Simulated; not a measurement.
`O[SiH2][SiH](F)S` + `C[O][GeH]([OH])[F]` → `F[SiH2][SiH](F)S` + `C[O][GeH]([OH])[OH]`  (redistribution)

Calculated with an electronic-structure code (gas phase, PBE0-D4/def2-TZVP geometries, no zero-point term in ΔE). CCSD(T)/CBS is the MP2 limit (def2-TZVPP, def2-QZVPP) plus CCSD(T) − MP2 in def2-TZVPP, frozen cores. DFT in def2-TZVPP. B3LYP here is the variant with VWN-RPA as its local correlation; programs differ in this. For Ge outer-core shells are correlated without core-valence functions, which leaves a few kJ/mol of doubt a bond. Scalar relativity is left out up to krypton. Each species was taken in one conformer, which may not be the lowest.

Is it downhill or uphill in electronic energy at CCSD(T)/CBS, and by how much? (An estimate is asked.)

The program gave: Downhill: ΔE = -11.2 kJ/mol.

What do these levels give: B3LYP-D4, ωB97M-V, CCSD/def2-TZVPP, CCSD(T)/def2-TZVPP, MP2/def2-QZVPP, MP2/CBS(def2)? (Estimate.)

The program gave: B3LYP-D4 -7.5, ωB97M-V -7.6, CCSD/def2-TZVPP -10.8, CCSD(T)/def2-TZVPP -10.6, MP2/def2-QZVPP -11.0, MP2/CBS(def2) -11.4 kJ/mol.

Largest T1 diagnostic among the species: 0.012.

Wall times of runs on species here (9 to 11 atoms): PBE0-D4/def2-TZVPP single point (4 runs), 3.4 to 4 s each on 2 to 4 threads; PBE0-D4/def2-TZVP vibrational analysis (2 runs), 2.1 to 3.4 min each on 4 threads. They ran on AMD EPYC 7R13 or Arm Neoverse V1. The hosts were shared, so the times are rough. The program was a development build.
